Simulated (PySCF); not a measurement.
PySCF input (CCSD(T)/cc-pVDZ):

```python
from pyscf import gto, scf, mp, cc as ccmod

mol = gto.M(
    atom='''
    B     0.66708160   -0.59224179    0.53641715
    Cl    0.97092648    0.35578601   -1.11165880
    Cl   -1.16712696   -0.18159724    0.95388905
    ''',
    basis='cc-pvdz',
    charge=-1,
    spin=0,
    verbose=4,
)

mf = scf.RHF(mol)
mf.conv_tol = 1e-10
mf.max_cycle = 100
mf.kernel()
mp2 = mp.MP2(mf, frozen=11).run()
cc = ccmod.CCSD(mf, frozen=11)
cc.max_cycle = 100
cc.kernel()
et = cc.ccsd_t()
print(f'E(CCSD(T)) = {cc.e_tot + et:.9f}')
```

Output:

```
PySCF version 2.14.0

[INPUT] verbose = 4
[INPUT] num. atoms = 3
[INPUT] num. electrons = 40
[INPUT] charge = -1
[INPUT] spin (= nelec alpha-beta = 2S) = 0
[INPUT] symmetry False subgroup None
[INPUT] Mole.unit = angstrom
[INPUT] Symbol           X                Y                Z      unit          X                Y                Z       unit  Magmom
[INPUT]  1 B      0.667081600000  -0.592241790000   0.536417150000 AA    1.260601526737  -1.119174782622   1.013681502020 Bohr   0.0
[INPUT]  2 Cl     0.970926480000   0.355786010000  -1.111658800000 AA    1.834785134288   0.672338117852  -2.100730675963 Bohr   0.0
[INPUT]  3 Cl    -1.167126960000  -0.181597240000   0.953889050000 AA   -2.205550306996  -0.343169048577   1.802589057722 Bohr   0.0

nuclear repulsion = 97.3451637244893
number of shells = 15
number of NR pGTOs = 108
number of NR cGTOs = 50
basis = cc-pvdz
ecp = {}

******** <class 'pyscf.scf.hf.RHF'> ********
method = RHF
initial guess = minao
damping factor = 0
level_shift factor = 0
DIIS = <class 'pyscf.scf.diis.CDIIS'>
diis_start_cycle = 1
diis_space = 8
diis_damp = 0
SCF conv_tol = 1e-10
SCF conv_tol_grad = None
SCF max_cycles = 100
direct_scf = True
direct_scf_tol = 1e-13
Set gradient conv threshold to 1e-05
Initial guess from minao.
init E= -943.652144801435
  HOMO = -0.179739992265783  LUMO = 0.0425640024812326  gap/eV = 6.04920
cycle= 1 E= -943.666633667069  delta_E= -0.0145  |g|= 0.339  |ddm|=  1.7
  HOMO = -0.0945762387417897  LUMO = 0.273318300785917  gap/eV = 10.01092
cycle= 2 E= -943.705838477923  delta_E= -0.0392  |g|= 0.157  |ddm|= 0.621
  HOMO = -0.079961456487039  LUMO = 0.297187228469807  gap/eV = 10.26274
cycle= 3 E= -943.714046533451  delta_E= -0.00821  |g|= 0.0359  |ddm|= 0.186
  HOMO = -0.0867269278725384  LUMO = 0.293179393944452  gap/eV = 10.33778
cycle= 4 E= -943.715607910147  delta_E= -0.00156  |g|= 0.0129  |ddm|= 0.156
  HOMO = -0.0830611833117048  LUMO = 0.296744866250693  gap/eV = 10.33505
cycle= 5 E= -943.715800620792  delta_E= -0.000193  |g|= 0.00351  |ddm|= 0.0565
  HOMO = -0.0826883987307594  LUMO = 0.296751481851746  gap/eV = 10.32509
cycle= 6 E= -943.715817355783  delta_E= -1.67e-05  |g|= 0.000638  |ddm|= 0.0201
  HOMO = -0.0826601311165291  LUMO = 0.296824488997407  gap/eV = 10.32630
cycle= 7 E= -943.715817782678  delta_E= -4.27e-07  |g|= 0.000129  |ddm|= 0.00259
  HOMO = -0.0826508479426116  LUMO = 0.29683692809388  gap/eV = 10.32639
cycle= 8 E= -943.715817797248  delta_E= -1.46e-08  |g|= 3.96e-05  |ddm|= 0.000287
  HOMO = -0.082650033781261  LUMO = 0.296836860710295  gap/eV = 10.32636
cycle= 9 E= -943.71581779855  delta_E= -1.3e-09  |g|= 8.92e-06  |ddm|= 8.1e-05
  HOMO = -0.0826503194822548  LUMO = 0.2968359176733  gap/eV = 10.32635
cycle= 10 E= -943.715817798623  delta_E= -7.25e-11  |g|= 1.17e-06  |ddm|= 2.12e-05
  HOMO = -0.0826500461491282  LUMO = 0.296836126449338  gap/eV = 10.32634
Extra cycle  E= -943.715817798622  delta_E= 9.09e-13  |g|= 4.64e-07  |ddm|= 2.75e-06
converged SCF energy = -943.715817798622

******** <class 'pyscf.mp.mp2.RMP2'> ********
nocc = 9, nmo = 39
frozen orbitals 11
E(RMP2) = -944.063836553291  E_corr = -0.348018754669371
E(SCS-RMP2) = -944.0532082612  E_corr = -0.337390462578192
E_corr(same-spin) = -0.0925754342596765
E_corr(oppo-spin) = -0.255443320409695

******** <class 'pyscf.cc.ccsd.CCSD'> ********
CC2 = 0
CCSD nocc = 9, nmo = 39
frozen orbitals 11
max_cycle = 100
direct = 0
conv_tol = 1e-07
conv_tol_normt = 1e-05
diis_space = 6
diis_start_cycle = 0
diis_start_energy_diff = 1e+09
Init t2, MP2 energy = -944.063836557937  E_corr(MP2) -0.348018759314929
Init E_corr(CCSD) = -0.348018759315043
cycle = 1  E_corr(CCSD) = -0.371122468154485  dE = -0.0231037088  norm(t1,t2) = 0.0590301
cycle = 2  E_corr(CCSD) = -0.378957881933629  dE = -0.00783541378  norm(t1,t2) = 0.0239089
cycle = 3  E_corr(CCSD) = -0.381609095551433  dE = -0.00265121362  norm(t1,t2) = 0.0135419
cycle = 4  E_corr(CCSD) = -0.383030525152473  dE = -0.0014214296  norm(t1,t2) = 0.00599332
cycle = 5  E_corr(CCSD) = -0.382672779557905  dE = 0.000357745595  norm(t1,t2) = 0.00203508
cycle = 6  E_corr(CCSD) = -0.382695960710844  dE = -2.31811529e-05  norm(t1,t2) = 0.00043023
cycle = 7  E_corr(CCSD) = -0.38271274475923  dE = -1.67840484e-05  norm(t1,t2) = 0.000143139
cycle = 8  E_corr(CCSD) = -0.38271232590386  dE = 4.1885537e-07  norm(t1,t2) = 3.48734e-05
cycle = 9  E_corr(CCSD) = -0.382711893063478  dE = 4.32840383e-07  norm(t1,t2) = 1.4755e-05
cycle = 10  E_corr(CCSD) = -0.382711798414522  dE = 9.46489558e-08  norm(t1,t2) = 3.88614e-06
CCSD converged
E(CCSD) = -944.0985295970366  E_corr = -0.3827117984145217
CCSD(T) correction = -0.0100800148355242
E(CCSD(T)) = -944.108609612
```
